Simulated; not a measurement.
The numbers below are computed, except where a source is named.
Mn2.75+, 22.25 electrons, occupied as [Ar] 3d(up 2.5, down 1.75) (fractional occupations, a model configuration). Level of theory: scalar-relativistic Kohn-Sham, r2SCAN, spin-polarised, spherical densities, finite nucleus; meta-GGA in the generalised Kohn-Sham scheme; Fermi nuclear charge, rms radius 3.7057 fm (a radial shooting solver on a logarithmic mesh with Libxc functionals).

Normalised radial functions P(r) = r R(r), r in bohr:

| r | 3p up | 3d up |
|---|---|---|
| 0.002015 | 0.0008 | 0.0000 |
| 0.002562 | 0.0013 | 0.0000 |
| 0.003256 | 0.0020 | 0.0000 |
| 0.00414 | 0.0032 | 0.0000 |
| 0.005263 | 0.0050 | 0.0000 |
| 0.00669 | 0.0078 | 0.0000 |
| 0.008573 | 0.0123 | 0.0001 |
| 0.0109 | 0.0192 | 0.0002 |
| 0.01385 | 0.0296 | 0.0003 |
| 0.01761 | 0.0454 | 0.0007 |
| 0.02239 | 0.0687 | 0.0013 |
| 0.02846 | 0.1023 | 0.0025 |
| 0.03618 | 0.1495 | 0.0049 |
| 0.046 | 0.2131 | 0.0092 |
| 0.05848 | 0.2938 | 0.0172 |
| 0.07434 | 0.3884 | 0.0314 |
| 0.09526 | 0.4895 | 0.0567 |
| 0.1211 | 0.5676 | 0.0974 |
| 0.154 | 0.5918 | 0.1606 |
| 0.1957 | 0.5201 | 0.2528 |
| 0.2488 | 0.3181 | 0.3773 |
| 0.3163 | -0.0170 | 0.5289 |
| 0.4021 | -0.4379 | 0.6927 |
| 0.5111 | -0.8413 | 0.8404 |
| 0.6498 | -1.0996 | 0.9366 |
| 0.826 | -1.1247 | 0.9453 |
| 1.05 | -0.9332 | 0.8600 |
| 1.346 | -0.6189 | 0.6944 |
| 1.711 | -0.3295 | 0.4978 |
| 2.175 | -0.1336 | 0.3076 |
| 2.765 | -0.0388 | 0.1568 |
| 3.514 | -0.0074 | 0.0621 |

3p up: eigenvalue -87.754 eV, 1 radial node at r = 0.313 bohr, <r> = 0.893 bohr, 90 % of the charge inside 1.37 bohr. 3d up: eigenvalue -37.005 eV, 0 radial nodes, <r> = 1.06 bohr, 90 % of the charge inside 1.78 bohr.

The calculation behind this needed 0.13 s of wall time on one thread (processor not recorded).
